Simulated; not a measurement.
Reactions of BFGeH6OSi, SMILES `[BH2][GeH2][O][SiH2]F`.

Gas-phase electronic energies from the program, PBE0-D4/def2-TZVP geometries. CCSD(T)/CBS adds triple-zeta CCSD(T) − MP2 to the extrapolated MP2 energy (def2 sets, frozen cores). This one scheme is used for every species. Functionals use def2-TZVPP. For Ge outer-core shells are correlated without core-valence functions, which leaves a few kJ/mol of doubt a bond. Scalar relativity is left out up to krypton. Each species was taken in one conformer, which may not be the lowest. Close contacts that the SMILES don't draw, and that count in the energies: O···B 1.66 Å in `BC(O)O`; B···O 1.72 Å in `BOC(B)O`.

```
                                                                           reaction  ωB97X-V (kJ/mol)
        `[BH2][GeH2][O][SiH2]F` + `COC(C)=O` → `[BH2][GeH2][O]C` + `CC(=O)O[SiH2]F`                40
    `[BH2][GeH2][O][SiH2]F` + `F[SiH](F)F` → `[BH2][GeH2][F]` + `F[SiH2]O[SiH](F)F`                -1
              `[BH2][GeH2][O][SiH2]F` + `C#CC` → `[BH2][GeH2][CH3]` + `C#CO[SiH2]F`               133
      `[BH2][GeH2][O][SiH2]F` + `CO[SiH2]F` → `F[SiH2]O[SiH2]F` + `[BH2][GeH2][O]C`                -1
`[BH2][GeH2][O][SiH2]F` + `C[SiH2][SiH2]S` → `BS[SiH2][SiH2]C` + `F[SiH2][O][GeH3]`              -108
                 `[BH2][GeH2][O][SiH2]F` + `C=O` → `[BH2][GeH2][CH]=O` + `O[SiH2]F`                60
  `[BH2][GeH2][O][SiH2]F` + `CC(F)[SiH3]` → `F[SiH2]C(F)[SiH3]` + `[BH2][GeH2][O]C`               199
                      `[BH2][GeH2][O][SiH2]F` + `OCF` → `BOCF` + `F[SiH2][O][GeH3]`              -151
               `[BH2][GeH2][O][SiH2]F` + `O=CO` → `O=CO[SiH2]F` + `[BH2][GeH2][OH]`                35
                `[BH2][GeH2][O][SiH2]F` + `BC(O)O` → `BOC(B)O` + `F[SiH2][O][GeH3]`              -137
```

**Question.** Give the CCSD(T)/CBS values in the same order. (An estimate is asked.)

**Answer.** The program gave: 41, 4, 138, -2, -108, 57, 206, -147, 34, -134 kJ/mol.

Largest T1 diagnostic: 0.016, for `O=CO`.

Wall times of runs on species here (4 to 14 atoms): PBE0-D4/def2-TZVPP single point (27 runs), 0.35 to 11 s each; wB97X-V/def2-TZVPP single point (27 runs), 0.95 to 36 s each; PBE0-D4/def2-TZVP relaxation (27 runs), 4.1 s to 2.6 min each; CCSD(T)/def2-TZVPP single point (27 runs), 1 s to 7.9 min each; PBE0-D4/def2-TZVP vibrational analysis (23 runs), 4 s to 4.9 min each. They ran on 2 to 4 threads of various AMD EPYC, Arm Neoverse and Intel Xeon processors (where recorded). Some hosts were shared, and the program was a development build.
